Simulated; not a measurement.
All-electron atom: Mt0.25+ in [Rn] 5f14 6d7.75 7s1 (fractional occupations, a model configuration).

All-electron calculation, scalar-relativistic Kohn-Sham, PBE, spin-unpolarised, spherical densities, finite nucleus; Fermi nuclear charge, rms radius 6.02 fm (estimated from 0.836 A^(1/3) + 0.57 fm). Program: a radial shooting solver on a logarithmic mesh with Libxc functionals.

Energy parts (eV):
part                       energy
total                 -1186122.14
kinetic                1534105.15
electron-nucleus      -3129033.53
Hartree                 426430.24
exchange-correlation    -17624.00

Orbitals (lengths in bohr, moments of r in powers of bohr; r(max) is where P^2 peaks):
orbital  occ.  eigenvalue (eV)    r(max)      <r^2>
1s          2        -178471.1  0.005670  0.0001548
2s          2        -35843.93   0.03618   0.002259
2p          6        -27455.17   0.03305   0.002286
3s          2        -9528.200    0.1043    0.01464
3p          6        -7280.316    0.1119    0.01721
3d         10        -5833.001   0.09254    0.01464
4s          2        -2673.949    0.2311    0.06555
4p          6        -1945.635    0.2564    0.08170
4d         10        -1394.430    0.2590    0.08812
4f         14        -870.8801    0.2189    0.08039
5s          2        -669.8313    0.4625     0.2561
5p          6        -429.7548    0.5266     0.3404
5d         10        -232.0828    0.5807     0.4425
5f         14         -50.8434    0.6540     0.7052
6s          2        -112.8382    0.9314      1.114
6p          6         -51.5858     1.134      1.787
6d       7.75          -7.1689     1.543      4.746
7s          1          -9.5173     2.279      8.203

The highest occupied level is 6d at -7.169 eV. Summed over all electrons, <r^2> = 77.71 bohr^2, which gives a Langevin (diamagnetic) susceptibility term of -61.5 x 10^-6 cm^3/mol. The density falls to 0.001 e/bohr^3 at r = 4.43 bohr. The electron density at the nucleus is 3.075e+07 e/bohr^3 (large components only).

Cost: the run behind this took 0.19 s on one thread (processor not recorded).
